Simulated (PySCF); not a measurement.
Polarisability and C₆ of Po (polonium, neutral)

[Xe] 4f14 5d10 6s2 6p3 7s1, high-spin 5S determinant (an excited configuration). Computed with PySCF 2.14 in aug-cc-pwCVTZ-DK3, with scalar relativity by spin-free X2C-1e. Coupled (time-dependent) response in atomic units; α is the mean over directions.

```csv
method,mean α (bohr³),C₆ (like pair),S(−4)
PW91,353.6,5637,120600
```

S(−4) is the Cauchy moment in α(ω) = α(0) + S(−4) ω² + …

α(iu) at PW91:

```csv
u (hartree),α(iu) (bohr³)
0,353.6
0.0500,196.3
0.100,94.56
0.200,42.09
0.300,27.28
0.500,15.66
0.750,9.705
1.00,6.800
1.50,4.075
2.00,2.809
3.00,1.614
5.00,0.7434
```

A single London oscillator, α(iu) = α/(1 + u²/ω²), gives C₆ = (3/4) ω α². Matching the computed C₆ needs ω = 4 × 5637 / (3 × 353.6²) = 0.0601 hartree.

Spin-orbit coupling, which splits the p, d and f shells strongly at this Z, is absent. Spin-orbit coupling is strong in this species (close to jj coupling), so the high-spin LS determinant is a model state, not a physical level. The outer electron is Rydberg-like, and this basis confines it to a smaller radius and binds it less than a complete one would.
